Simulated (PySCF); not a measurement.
PySCF job for C2H4ClFSi, SMILES Cl[Si@H](C=C)F, M06-2X/def2-TZVP. Geometry optimised at B3LYP-D3(BJ)/def2-SVP. The structure was generated by enumeration; whether it is a known compound was not checked. One conformer was computed; it need not be the lowest.

```python
import numpy as np
from pyscf import gto, scf, dft, lo
from pyscf.data import radii
from pyscf.prop.polarizability import rks as pol

mol = gto.M(
    atom='''
    C    -2.49720859    0.02038848    0.33257183
    C    -1.33839806   -0.48096795    0.78272023
    Si    0.27977835    0.33291497    0.40864782
    F    -0.02525558    1.61881719   -0.53740225
    Cl    1.50769395   -0.96168231   -0.63666929
    H    -3.45964044   -0.45766913    0.54563074
    H    -2.52840535    0.93198796   -0.27342089
    H    -1.34791644   -1.40025182    1.38215383
    H     1.02920824    0.80784500    1.59281252
    ''',
    basis='def2-TZVP',
    charge=0,
    spin=0,
    max_memory=1600,
    verbose=4,
)
mf = dft.RKS(mol, xc='m06-2x').density_fit(auxbasis='def2-universal-jkfit')
mf.grids.level = 4
mf.conv_tol = 1e-10
mf.max_cycle = 100
mf.kernel()
mf.analyze()

# [left out here: the lines that compute and print the populations, bond orders and multipoles]
```

It prints:

```
PySCF version 2.14.0

[INPUT] verbose = 4
[INPUT] num. atoms = 9
[INPUT] num. electrons = 56
[INPUT] charge = 0
[INPUT] spin (= nelec alpha-beta = 2S) = 0
[INPUT] symmetry False subgroup None
[INPUT] Mole.unit = angstrom
[INPUT] Symbol           X                Y                Z      unit          X                Y                Z       unit  Magmom
[INPUT]  1 C     -2.497208590000   0.020388480000   0.332571830000 AA   -4.719040311011   0.038528643296   0.628469675445 Bohr   0.0
[INPUT]  2 C     -1.338398060000  -0.480967950000   0.782720230000 AA   -2.529205779049  -0.908897700194   1.479126866857 Bohr   0.0
[INPUT]  3 Si     0.279778350000   0.332914970000   0.408647820000 AA    0.528704457083   0.629118116068   0.772232461201 Bohr   0.0
[INPUT]  4 F     -0.025255580000   1.618817190000  -0.537402250000 AA   -0.047726129317   3.059121134838  -1.015543071225 Bohr   0.0
[INPUT]  5 Cl     1.507693950000  -0.961682310000  -0.636669290000 AA    2.849128645164  -1.817316184739  -1.203130590021 Bohr   0.0
[INPUT]  6 H     -3.459640440000  -0.457669130000   0.545630740000 AA   -6.537772921070  -0.864869311368   1.031092663744 Bohr   0.0
[INPUT]  7 H     -2.528405350000   0.931987960000  -0.273420890000 AA   -4.777993643385   1.761201995792  -0.516690598835 Bohr   0.0
[INPUT]  8 H     -1.347916440000  -1.400251820000   1.382153830000 AA   -2.547192910399  -2.646092445224   2.611892200719 Bohr   0.0
[INPUT]  9 H      1.029208240000   0.807845000000   1.592812520000 AA    1.944921698746   1.526605801099   3.009979430578 Bohr   0.0

nuclear repulsion = 276.144478622965
number of shells = 75
number of NR pGTOs = 296
number of NR cGTOs = 191
basis = def2-TZVP
ecp = {}


[settings echo left out]
init E= -928.596003742949
  HOMO = -0.322671750327399  LUMO = -0.071203562711375  gap/eV = 6.84280
cycle= 1 E= -928.188931083968  delta_E= 0.407  |g|= 0.541  |ddm|=  2.3
  HOMO = -0.345630030976428  LUMO = -0.00925359298908002  gap/eV = 9.15327
[...]
MO #132 energy= 2.56116062730974   occ= 0
MO #133 energy= 2.57774000440171   occ= 0
MO #134 energy= 2.61340788152767   occ= 0
MO #135 energy= 2.62949917838742   occ= 0
MO #136 energy= 2.64527424968572   occ= 0
MO #137 energy= 2.71281046152503   occ= 0
MO #138 energy= 2.7402045558162    occ= 0
MO #139 energy= 2.80796783121554   occ= 0
MO #140 energy= 2.84716635424992   occ= 0
MO #141 energy= 2.8555922733358    occ= 0
MO #142 energy= 2.89868798875916   occ= 0
MO #143 energy= 2.9137605087633    occ= 0
MO #144 energy= 2.92853499009118   occ= 0
MO #145 energy= 3.07852986400329   occ= 0
MO #146 energy= 3.12319824186878   occ= 0
MO #147 energy= 3.14047640871341   occ= 0
MO #148 energy= 3.16960105462627   occ= 0
MO #149 energy= 3.17651727418374   occ= 0
MO #150 energy= 3.23788211685709   occ= 0
MO #151 energy= 3.32464284962587   occ= 0
MO #152 energy= 3.34349798665596   occ= 0
MO #153 energy= 3.38679570956539   occ= 0
MO #154 energy= 3.39799634811511   occ= 0
MO #155 energy= 3.45247573509355   occ= 0
MO #156 energy= 3.47029999131499   occ= 0
MO #157 energy= 3.59515406588969   occ= 0
MO #158 energy= 3.64619095093496   occ= 0
MO #159 energy= 3.68139270087774   occ= 0
MO #160 energy= 3.77706581410913   occ= 0
MO #161 energy= 4.0098498497283    occ= 0
MO #162 energy= 4.07368083225478   occ= 0
MO #163 energy= 4.12835695330472   occ= 0
MO #164 energy= 4.26295122895792   occ= 0
MO #165 energy= 4.29841551942107   occ= 0
MO #166 energy= 4.48788241986961   occ= 0
MO #167 energy= 4.56056133958112   occ= 0
MO #168 energy= 4.70993869025162   occ= 0
MO #169 energy= 6.24001933321042   occ= 0
MO #170 energy= 6.33500637864006   occ= 0
MO #171 energy= 6.52172486495274   occ= 0
MO #172 energy= 6.9135726398147    occ= 0
MO #173 energy= 6.91417155147487   occ= 0
MO #174 energy= 6.92578771529337   occ= 0
MO #175 energy= 6.93196074941386   occ= 0
MO #176 energy= 6.95438791252831   occ= 0
MO #177 energy= 6.98082486953762   occ= 0
MO #178 energy= 7.19324984976529   occ= 0
MO #179 energy= 8.33897939101798   occ= 0
MO #180 energy= 8.35131483747116   occ= 0
MO #181 energy= 8.56998444222404   occ= 0
MO #182 energy= 8.59680578421458   occ= 0
MO #183 energy= 8.7495646920607    occ= 0
MO #184 energy= 10.8211408482396   occ= 0
MO #185 energy= 10.841090321634    occ= 0
MO #186 energy= 10.9777825749303   occ= 0
MO #187 energy= 11.6551703733081   occ= 0
MO #188 energy= 22.0777454850945   occ= 0
MO #189 energy= 22.6028837219953   occ= 0
MO #190 energy= 25.0311250258419   occ= 0
MO #191 energy= 57.1020103022482   occ= 0
 ** Mulliken pop on meta-lowdin orthogonal AOs  **
 ** Mulliken pop  **
pop of  0 C 1s            1.99995
pop of  0 C 2s            1.03154
pop of  0 C 3s            0.00341
pop of  0 C 4s            0.00070
pop of  0 C 5s            0.00007
pop of  0 C 2px           1.08705
pop of  0 C 2py           1.06043
pop of  0 C 2pz           0.98154
pop of  0 C 3px           0.00453
pop of  0 C 3py           0.00354
pop of  0 C 3pz           0.00305
pop of  0 C 4px           0.00083
pop of  0 C 4py           0.00040
pop of  0 C 4pz           0.00050
pop of  0 C 3dxy          0.00139
pop of  0 C 3dyz          0.00140
pop of  0 C 3dz^2         0.00086
pop of  0 C 3dxz          0.00117
pop of  0 C 3dx2-y2       0.00117
pop of  0 C 4dxy          0.00020
pop of  0 C 4dyz          0.00012
pop of  0 C 4dz^2         0.00007
pop of  0 C 4dxz          0.00008
pop of  0 C 4dx2-y2       0.00027
pop of  0 C 4f-3          0.00062
pop of  0 C 4f-2          0.00021
pop of  0 C 4f-1          0.00013
pop of  0 C 4f+0          0.00032
pop of  0 C 4f+1          0.00023
pop of  0 C 4f+2          0.00045
pop of  0 C 4f+3          0.00015
pop of  1 C 1s            1.99995
pop of  1 C 2s            1.06268
pop of  1 C 3s            0.00292
pop of  1 C 4s            0.00192
pop of  1 C 5s            0.00020
pop of  1 C 2px           1.15362
pop of  1 C 2py           1.10150
pop of  1 C 2pz           1.05027
pop of  1 C 3px           0.00349
pop of  1 C 3py           0.00297
pop of  1 C 3pz           0.00363
pop of  1 C 4px           0.00153
pop of  1 C 4py           0.00065
pop of  1 C 4pz           0.00035
pop of  1 C 3dxy          0.00179
pop of  1 C 3dyz          0.00155
pop of  1 C 3dz^2         0.00145
pop of  1 C 3dxz          0.00072
pop of  1 C 3dx2-y2       0.00118
pop of  1 C 4dxy          0.00033
pop of  1 C 4dyz          0.00024
pop of  1 C 4dz^2         0.00017
pop of  1 C 4dxz          0.00031
pop of  1 C 4dx2-y2       0.00054
pop of  1 C 4f-3          0.00082
pop of  1 C 4f-2          0.00022
pop of  1 C 4f-1          0.00022
pop of  1 C 4f+0          0.00045
pop of  1 C 4f+1          0.00038
pop of  1 C 4f+2          0.00050
pop of  1 C 4f+3          0.00025
pop of  2 Si 1s           1.99999
pop of  2 Si 2s           1.99968
pop of  2 Si 3s           0.93789
pop of  2 Si 4s           0.00794
pop of  2 Si 5s           0.00035
pop of  2 Si 2px          1.99993
pop of  2 Si 2py          1.99993
pop of  2 Si 2pz          1.99993
pop of  2 Si 3px          0.67765
pop of  2 Si 3py          0.49829
pop of  2 Si 3pz          0.62605
pop of  2 Si 4px          0.01252
pop of  2 Si 4py          0.01342
pop of  2 Si 4pz          0.01382
pop of  2 Si 5px          0.00112
pop of  2 Si 5py          0.00165
pop of  2 Si 5pz          0.00091
pop of  2 Si 6px          0.00007
pop of  2 Si 6py          0.00008
pop of  2 Si 6pz          0.00005
pop of  2 Si 3dxy         0.01310
pop of  2 Si 3dyz         0.01055
pop of  2 Si 3dz^2        0.01317
pop of  2 Si 3dxz         0.01310
pop of  2 Si 3dx2-y2      0.00977
pop of  2 Si 4dxy         0.00297
pop of  2 Si 4dyz         0.00360
pop of  2 Si 4dz^2        0.00147
pop of  2 Si 4dxz         0.00263
pop of  2 Si 4dx2-y2      0.00258
pop of  2 Si 4f-3         0.00074
pop of  2 Si 4f-2         0.00160
pop of  2 Si 4f-1         0.00130
pop of  2 Si 4f+0         0.00046
pop of  2 Si 4f+1         0.00076
pop of  2 Si 4f+2         0.00087
pop of  2 Si 4f+3         0.00110
pop of  3 F 1s            1.99999
pop of  3 F 2s            1.84405
pop of  3 F 3s            0.00199
pop of  3 F 4s            0.00040
pop of  3 F 5s            0.00005
pop of  3 F 2px           1.92723
pop of  3 F 2py           1.83934
pop of  3 F 2pz           1.88372
pop of  3 F 3px           0.00268
pop of  3 F 3py           0.00138
pop of  3 F 3pz           0.00199
pop of  3 F 4px           0.00045
pop of  3 F 4py           0.00114
pop of  3 F 4pz           0.00078
pop of  3 F 3dxy          0.00141
pop of  3 F 3dyz          0.00311
pop of  3 F 3dz^2         0.00134
pop of  3 F 3dxz          0.00080
pop of  3 F 3dx2-y2       0.00176
pop of  3 F 4dxy          0.00022
pop of  3 F 4dyz          0.00052
pop of  3 F 4dz^2         0.00020
pop of  3 F 4dxz          0.00013
pop of  3 F 4dx2-y2       0.00028
pop of  3 F 4f-3          0.00004
pop of  3 F 4f-2          0.00005
pop of  3 F 4f-1          0.00007
pop of  3 F 4f+0          0.00003
pop of  3 F 4f+1          0.00001
pop of  3 F 4f+2          0.00009
pop of  3 F 4f+3          0.00004
pop of  4 Cl 1s           1.99999
pop of  4 Cl 2s           1.99975
pop of  4 Cl 3s           1.85653
pop of  4 Cl 4s           0.00132
pop of  4 Cl 5s           0.00024
pop of  4 Cl 2px          1.99998
pop of  4 Cl 2py          1.99998
pop of  4 Cl 2pz          1.99998
pop of  4 Cl 3px          1.80690
pop of  4 Cl 3py          1.78165
pop of  4 Cl 3pz          1.82957
pop of  4 Cl 4px          0.00185
pop of  4 Cl 4py          0.00147
pop of  4 Cl 4pz          0.00142
pop of  4 Cl 5px          0.00025
pop of  4 Cl 5py          0.00028
pop of  4 Cl 5pz          0.00020
pop of  4 Cl 6px          0.00014
pop of  4 Cl 6py          0.00014
pop of  4 Cl 6pz          0.00010
pop of  4 Cl 3dxy         0.00628
pop of  4 Cl 3dyz         0.00485
pop of  4 Cl 3dz^2        0.00254
pop of  4 Cl 3dxz         0.00478
pop of  4 Cl 3dx2-y2      0.00259
pop of  4 Cl 4dxy         0.00027
pop of  4 Cl 4dyz         0.00024
pop of  4 Cl 4dz^2        0.00026
pop of  4 Cl 4dxz         0.00029
pop of  4 Cl 4dx2-y2      0.00029
pop of  4 Cl 4f-3         0.00026
pop of  4 Cl 4f-2         0.00062
pop of  4 Cl 4f-1         0.00017
pop of  4 Cl 4f+0         0.00023
pop of  4 Cl 4f+1         0.00018
pop of  4 Cl 4f+2         0.00018
pop of  4 Cl 4f+3         0.00030
pop of  5 H 1s            0.86440
pop of  5 H 2s            0.00544
pop of  5 H 3s            0.00274
pop of  5 H 2px           0.00063
pop of  5 H 2py           0.00021
pop of  5 H 2pz           0.00010
pop of  6 H 1s            0.86290
pop of  6 H 2s            0.00531
pop of  6 H 3s            0.00282
pop of  6 H 2px           0.00006
pop of  6 H 2py           0.00063
pop of  6 H 2pz           0.00034
pop of  7 H 1s            0.85969
pop of  7 H 2s            0.00474
pop of  7 H 3s            0.00259
pop of  7 H 2px           0.00004
pop of  7 H 2py           0.00054
pop of  7 H 2pz           0.00026
pop of  8 H 1s            1.09907
pop of  8 H 2s            0.00480
pop of  8 H 3s            0.00115
pop of  8 H 2px           0.00168
pop of  8 H 2py           0.00083
pop of  8 H 2pz           0.00350
 [note: PySCF takes these on meta-Lowdin orbitals]
 ** Mulliken atomic charges  **
charge of    0C =     -0.18637
charge of    1C =     -0.39680
charge of    2Si =      1.12897
charge of    3F =     -0.51527
charge of    4Cl =     -0.30605
charge of    5H =      0.12648
charge of    6H =      0.12794
charge of    7H =      0.13213
charge of    8H =     -0.11103
Dipole moment(X, Y, Z, Debye): -1.54505, -0.54331,  1.52811
Mulliken charges [-0.2381 -0.3016  0.6781 -0.334  -0.2312  0.1427  0.1529  0.1481 -0.0169] spin [0. 0. 0. 0. 0. 0. 0. 0. 0.]
lowdin charges [-0.1774 -0.3213 -0.0811 -0.0123  0.2227  0.126   0.1312  0.1462 -0.0338] spin [0. 0. 0. 0. 0. 0. 0. 0. 0.]
meta_lowdin charges [-0.1864 -0.3968  1.129  -0.5153 -0.306   0.1265  0.1279  0.1321 -0.111 ] spin [0. 0. 0. 0. 0. 0. 0. 0. 0.]
IAO charges [-0.244  -0.4854  1.2845 -0.5497 -0.3307  0.1558  0.1567  0.1621 -0.1493] spin [0. 0. 0. 0. 0. 0. 0. 0. 0.]
bond order C1-C2: Mayer 1.840, Wiberg (Lowdin) 2.205
bond order C1-Si3: Mayer 0.070, Wiberg (Lowdin) 0.284
bond order C2-Si3: Mayer 1.007, Wiberg (Lowdin) 1.133
bond order Si3-F4: Mayer 1.054, Wiberg (Lowdin) 1.665
bond order Si3-Cl5: Mayer 1.176, Wiberg (Lowdin) 1.810
bond order C1-H6: Mayer 0.959, Wiberg (Lowdin) 0.892
bond order C2-H6: Mayer -0.005, Wiberg (Lowdin) 0.114
bond order C1-H7: Mayer 0.959, Wiberg (Lowdin) 0.886
bond order C2-H7: Mayer -0.006, Wiberg (Lowdin) 0.111
bond order C1-H8: Mayer 0.001, Wiberg (Lowdin) 0.114
bond order C2-H8: Mayer 0.938, Wiberg (Lowdin) 0.838
bond order Si3-H9: Mayer 0.962, Wiberg (Lowdin) 0.922
dipole / D [-1.5451 -0.5433  1.5281] traceless quadrupole (Buckingham) / D A [[ 4.1955  1.6132  0.544 ]
 [ 1.6132 -3.2376 -0.6779]
 [ 0.544  -0.6779 -0.9579]]
ESP charges [-0.2819 -0.2467  0.4019 -0.2202 -0.1471  0.162   0.1837  0.1645 -0.0163]
Isotropic polarizability 57.8808381371
Polarizability anisotropy 24.1620568559
```

The calculation finished and met its thresholds.

Cost: roughly 3 core-minutes.
